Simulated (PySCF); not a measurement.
Isomers of C6H7Cl2N, one GFN2-xTB conformer each. Single-point energies are computed at CAM-B3LYP/def2-SVPD (PySCF, gas phase, no added dispersion term), electronic only.

Problem. Rank them by CAM-B3LYP/def2-SVPD energy, lowest first (kcal/mol).
A. `[N:1]#[C:2][C@@H:3]1[CH2:4][C@@H:5]([Cl:6])[CH2:7][C@H:8]1[Cl:9]` with C2–C3–C4–C5 -80°, C3–C4–C5–Cl6 -144°, C4–C5–C7–C8 -2°, C5–C7–C8–Cl9 -92°
B. `[CH3:1]/[CH:2]=[C:3](\[CH2:4][C:5]#[N:6])[CH:7]([Cl:8])[Cl:9]` with C2–C3–C4–C5 67°, C2–C3–C7–Cl8 -120°

Solution. A (0.0), B (19.1).

As drawn, the higher has a C=C bond outside aromatic rings, which the lower lacks. GFN2-xTB itself gives, in the same order: 0.0, 24.7. Both levels put the same isomer lowest.

Problem. Which frontier levels, dipoles and rotational constants go with these structures?

Solution. 
| SMILES | HOMO (eV, CAM-B3LYP/def2-SVPD) | LUMO (eV) | dipole (D) | A, B, C (MHz) |
| --- | --- | --- | --- | --- |
| N#C[C@@H]1C[C@@H](Cl)C[C@H]1Cl | -10.03 | 0.52 | 0.89 | 1386, 986.5, 668.1 |
| C/C=C(\CC#N)C(Cl)Cl | -9.36 | 0.07 | 4.22 | 1470, 833.8, 674.6 |

Problem. As an exercise, what shares would exp(−E/RT) give at 2000 K from these electronic energies alone (no entropy, no degeneracies)?

Solution. RT = 3.974 kcal/mol: N#C[C@@H]1C[C@@H](Cl)C[C@H]1Cl 99.2 %, C/C=C(\CC#N)C(Cl)Cl 0.8 %.

Cost: of two timed runs behind this (TDDFT CAM-B3LYP/def2-SVPD; inputs of 16 atoms), the shorter needed 2.1 min of wall time and the longer 2.3 min, on one thread of Intel Xeon at 2.7 GHz. The hosts were shared with other jobs.
